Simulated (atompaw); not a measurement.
# Plane-wave convergence, PAW (atompaw) potential for B

* Element: boron
* Generator: atompaw 4.2.0.5
* Type: PAW
* Functional: PBE
* Relativity: scalar-relativistic
* Frozen core: [He]
* Valence charge: 3
* Reference configuration: 2s1.75 2p1.25
* Partial waves: 2s (bound): rc 1.45 bohr; 2s channel at 3.65 Ry: rc 1.45 bohr; 2p (bound): rc 3.00 bohr; 2p channel at 0.2 Ry: rc 3.00 bohr
* Local potential: bessel scheme, radius 1.30 bohr
* Core correction: smooth core density matched at 1.80 bohr
* Augmentation charge: besselshape compensation charge, radius 2.40 bohr; PAW radius 3.00 bohr; waves and projectors: custom polynom2 7 10 vanderbiltortho

The pseudo-atom Hamiltonian at the reference potential is diagonalised in spherical Bessel functions j_l(qr) that vanish at 20 bohr, with q² up to the cutoff. All-electron valence levels (Ry): 2s -0.7035, 2p -0.2740.

How do the lowest levels (Ry) of each channel move with the cutoff, and are there ghosts?

```json
{"cutoff (Ry)": "8", "s #1": "-0.6993", "p #1": "-0.2699", "d #1": "0.0654", "d #2": "0.1587", "f #1": "0.1125", "f #2": "0.2429", "Σ f·Δε (mRy)": "12.5"}
{"cutoff (Ry)": "10", "s #1": "-0.7004", "p #1": "-0.2721", "d #1": "0.0654", "d #2": "0.1587", "f #1": "0.1125", "f #2": "0.2429", "Σ f·Δε (mRy)": "7.8"}
{"cutoff (Ry)": "12", "s #1": "-0.7016", "p #1": "-0.2722", "d #1": "0.0654", "d #2": "0.1587", "f #1": "0.1125", "f #2": "0.2429", "Σ f·Δε (mRy)": "5.5"}
{"cutoff (Ry)": "15", "s #1": "-0.7026", "p #1": "-0.2730", "d #1": "0.0654", "d #2": "0.1587", "f #1": "0.1125", "f #2": "0.2429", "Σ f·Δε (mRy)": "2.9"}
{"cutoff (Ry)": "18", "s #1": "-0.7033", "p #1": "-0.2735", "d #1": "0.0654", "d #2": "0.1587", "f #1": "0.1125", "f #2": "0.2429", "Σ f·Δε (mRy)": "1.0"}
{"cutoff (Ry)": "21", "s #1": "-0.7035", "p #1": "-0.2736", "d #1": "0.0654", "d #2": "0.1587", "f #1": "0.1125", "f #2": "0.2429", "Σ f·Δε (mRy)": "0.5"}
{"cutoff (Ry)": "25", "s #1": "-0.7035", "p #1": "-0.2737", "d #1": "0.0654", "d #2": "0.1587", "f #1": "0.1125", "f #2": "0.2429", "Σ f·Δε (mRy)": "0.3"}
{"cutoff (Ry)": "400", "s #1": "-0.7035", "p #1": "-0.2740", "d #1": "0.0654", "d #2": "0.1587", "f #1": "0.1125", "f #2": "0.2429", "Σ f·Δε (mRy)": "0.0"}
```

Result: no extra level below or beside the all-electron valence levels (s, p, d, f tested); 10 mRy is reached at 10 Ry and 1 mRy at 18 Ry.

Timing: the atompaw run behind this took 0.58 s on one thread (processor not recorded).
